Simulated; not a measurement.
Species: the gold ion Au40+. Configuration: [Kr] 4d3 (the NIST ground configuration). Method: scalar-relativistic Kohn-Sham, LDA (Slater exchange, VWN5 correlation), spin-polarised, spherical densities, finite nucleus; open shells are filled with parallel spins first (spin-orbit coupling, left out, can overturn this in heavy ions); Fermi nuclear charge, rms radius 5.4371 fm; computed with a radial shooting solver on a logarithmic mesh with Libxc functionals.

Normalised radial functions P(r) = r R(r), r in bohr:

r,4p up,4d up,5s up
0.002582,0.0322,0.0004,0.2518
0.003791,0.0601,0.0012,0.3051
0.005566,0.1105,0.0032,0.3452
0.008171,0.1978,0.0089,0.3466
0.012,0.3382,0.0242,0.2709
0.01747,0.5319,0.0621,0.0860
0.02565,0.7461,0.1528,-0.2110
0.03766,0.8351,0.3437,-0.4928
0.05529,0.5473,0.6724,-0.4776
0.08118,-0.2608,1.0578,0.0582
0.1182,-1.0964,1.1385,0.7033
0.1736,-0.8349,0.3888,0.4120
0.2548,0.8453,-1.0760,-0.8135
0.3741,1.9250,-1.8552,-0.5924
0.5493,1.1084,-1.1145,1.2619
0.8,0.2004,-0.2372,1.2685
1.175,0.0074,-0.0116,0.2399
1.724,0.0000,-0.0001,0.0068

4p up: eigenvalue -2096.8 eV, 2 radial nodes at r = 0.0731, 0.214 bohr, <r> = 0.384 bohr, 90 % of the charge inside 0.548 bohr. 4d up: eigenvalue -1867.5 eV, 1 radial node at r = 0.194 bohr, <r> = 0.383 bohr, 90 % of the charge inside 0.557 bohr. 5s up (empty): eigenvalue -1295.9 eV, 4 radial nodes at r = 0.0198, 0.0787, 0.199, 0.424 bohr, <r> = 0.641 bohr, 90 % of the charge inside 0.888 bohr.

The run behind this took 0.19 s of wall time on one thread (processor not recorded).
